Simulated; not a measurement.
The numbers below are computed, except where a source is named.
Neutral silicon, 14 electrons, occupied as [Ne] 3s2 3p2. Code: a radial shooting solver on a logarithmic mesh with Libxc functionals. Model: Dirac Kohn-Sham, exchange-only PBE, spin-unpolarised, spherical densities, point nucleus; open shells are shared between the two j in proportion to 2j + 1.

Radial electron density D(r) = 4 pi r^2 rho(r):

| r (bohr) | D(r) (e/bohr) |
|---|---|
| 0.007638 | 1.075 |
| 0.009866 | 1.681 |
| 0.01264 | 2.547 |
| 0.01633 | 3.823 |
| 0.0211 | 5.569 |
| 0.02703 | 7.730 |
| 0.03492 | 10.33 |
| 0.04511 | 12.97 |
| 0.05781 | 15.01 |
| 0.07467 | 15.85 |
| 0.09569 | 15.01 |
| 0.1236 | 12.75 |
| 0.1597 | 10.41 |
| 0.2046 | 9.738 |
| 0.2643 | 11.30 |
| 0.3414 | 13.66 |
| 0.4375 | 14.17 |
| 0.5651 | 11.52 |
| 0.73 | 6.991 |
| 0.9355 | 3.382 |
| 1.208 | 1.821 |
| 1.561 | 1.751 |
| 2 | 1.791 |
| 2.584 | 1.357 |
| 3.338 | 0.7384 |
| 4.277 | 0.3095 |
| 5.525 | 0.09649 |
| 7.137 | 0.02152 |
| 9.146 | 0.003149 |

D(r) has 3 maxima, at r = 0.0747, 0.404, 1.83 bohr, and minima at 0.195, 1.37 bohr, inside which lie 2.20, 10.38 electrons.

Cost: the calculation behind this needed 0.08 s of wall time on one thread (processor not recorded).
